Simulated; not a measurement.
Results of a calculation; reference values are marked as such.
The uranium ion U75+, 17 electrons, occupied as [Ne] 3s2 3p5. Code: a radial shooting solver on a logarithmic mesh with Libxc functionals. Model: non-relativistic Kohn-Sham, TPSS, spin-polarised, spherical densities, point nucleus; open shells are filled with parallel spins first (spin-orbit coupling, left out, can overturn this in heavy ions); meta-GGA in the generalised Kohn-Sham scheme; relativity is left out, which matters for an element this heavy.

Unscreened Slater integrals over Kohn-Sham orbitals (hartree). They are taken over the spin-up orbitals.

\begin{tabular}{lr}
integral & value \\ \hline
F0(3p,3p) & 5.9855 \\
F2(3p,3p) & 3.0115 \\
F0(3p,3s) & 5.7828 \\
G1(3p,3s) & 3.6469 \\
F0(3p,2p) & 7.8671 \\
F2(3p,2p) & 2.0811 \\
G0(3p,2p) & 0.80762 \\
G2(3p,2p) & 0.90748 \\
F0(3s,3s) & 5.6213 \\
F0(3s,2p) & 7.3577 \\
G1(3s,2p) & 0.77712 \\
F0(2p,2p) & 15.847 \\
F2(2p,2p) & 7.6217 \\
\end{tabular}

Derived for the open shells (J is the average intra-shell exchange parameter used in DFT+U). 3p: J = F2/5 = 0.6023 hartree.

Timing: the calculation behind this took 0.09 s (wall time) on one thread (processor not recorded).
